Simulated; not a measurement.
Relaxation of C₃H₁₁NSSi (17 atoms, charge 0, multiplicity 1), to a largest force component of 0.02 eV/Å in at most 50 steps.

Method: RKS LDA/6-31G* in the program.

```xyz
17
Properties=species:S:1:pos:R:3
C -1.583 -0.276 -0.470
N -0.276 0.293 -0.301
C 0.508 -0.605 0.536
Si 1.423 -1.990 -0.429
C -0.346 1.641 0.247
S 1.179 2.608 -0.001
H -2.150 -0.293 0.470
H -0.145 0.039 -1.301
H -2.199 0.428 -1.121
H -0.052 -1.009 1.402
H 1.365 -0.065 1.031
H 2.262 -1.483 -1.482
H 2.115 -2.813 0.479
H 0.290 -2.875 -1.012
H -0.591 1.615 1.338
H -1.125 2.261 -0.218
H 0.743 3.770 0.521
```

Question: Where does it end, and by what steps?

Answer: The forces met the threshold. After 20 steps the energy has fallen by 1.910 eV; H12 moved furthest, 1.17 Å. Joined: C1–Si4 (3.46 → 2.16 Å).

```json
{"step": "0", "energy less start (eV)": "0.0000", "largest force component (eV/Å)": "3.518", "accepted": "yes"}
{"step": "1", "energy less start (eV)": "-0.8101", "largest force component (eV/Å)": "1.197", "accepted": "yes"}
{"step": "2", "energy less start (eV)": "-1.0763", "largest force component (eV/Å)": "1.203", "accepted": "yes"}
{"step": "3", "energy less start (eV)": "-1.2140", "largest force component (eV/Å)": "0.360", "accepted": "yes"}
{"step": "4", "energy less start (eV)": "-1.3261", "largest force component (eV/Å)": "0.352", "accepted": "yes"}
{"step": "5", "energy less start (eV)": "-1.4327", "largest force component (eV/Å)": "0.388", "accepted": "yes"}
{"step": "6", "energy less start (eV)": "-1.5525", "largest force component (eV/Å)": "0.724", "accepted": "yes"}
{"step": "7", "energy less start (eV)": "-1.6676", "largest force component (eV/Å)": "0.876", "accepted": "yes"}
{"step": "8", "energy less start (eV)": "-1.7762", "largest force component (eV/Å)": "0.879", "accepted": "yes"}
{"step": "9", "energy less start (eV)": "-1.8569", "largest force component (eV/Å)": "0.455", "accepted": "yes"}
{"step": "10", "energy less start (eV)": "-1.8730", "largest force component (eV/Å)": "0.178", "accepted": "yes"}
{"step": "11", "energy less start (eV)": "-1.8854", "largest force component (eV/Å)": "0.285", "accepted": "yes"}
{"step": "12", "energy less start (eV)": "-1.8981", "largest force component (eV/Å)": "0.148", "accepted": "yes"}
{"step": "13", "energy less start (eV)": "-1.8957", "largest force component (eV/Å)": "0.508", "accepted": "no"}
{"step": "14", "energy less start (eV)": "-1.9037", "largest force component (eV/Å)": "0.057", "accepted": "yes"}
{"step": "15", "energy less start (eV)": "-1.9075", "largest force component (eV/Å)": "0.065", "accepted": "yes"}
{"step": "16", "energy less start (eV)": "-1.9067", "largest force component (eV/Å)": "0.356", "accepted": "no"}
{"step": "17", "energy less start (eV)": "-1.9093", "largest force component (eV/Å)": "0.025", "accepted": "yes"}
{"step": "18", "energy less start (eV)": "-1.9098", "largest force component (eV/Å)": "0.084", "accepted": "yes"}
{"step": "19", "energy less start (eV)": "-1.9099", "largest force component (eV/Å)": "0.043", "accepted": "yes"}
{"step": "20", "energy less start (eV)": "-1.9101", "largest force component (eV/Å)": "0.011", "accepted": "yes"}
```

```xyz
17
Properties=species:S:1:pos:R:3
C -0.987 -0.521 -0.643
N 0.001 0.474 -0.151
C 0.879 -0.403 0.678
Si 0.630 -1.951 -0.507
C -0.543 1.692 0.482
S 0.717 2.886 1.006
H -1.692 -0.697 0.193
H 0.580 0.748 -0.969
H -1.534 -0.128 -1.520
H 0.357 -0.549 1.644
H 1.871 0.044 0.863
H 1.159 -1.530 -1.869
H 1.867 -2.738 -0.003
H -0.337 -3.125 -0.509
H -1.079 1.353 1.386
H -1.272 2.152 -0.206
H 0.803 3.539 -0.188
```

Whether the end is a true minimum wasn't checked by a vibrational analysis.

Run time: 70 s on 2 threads of Intel(R) Xeon(R) Platinum 8175M CPU @ 2.50GHz (Skylake/Cascade Lake), with other jobs on the host, peak memory 0.22 GiB.
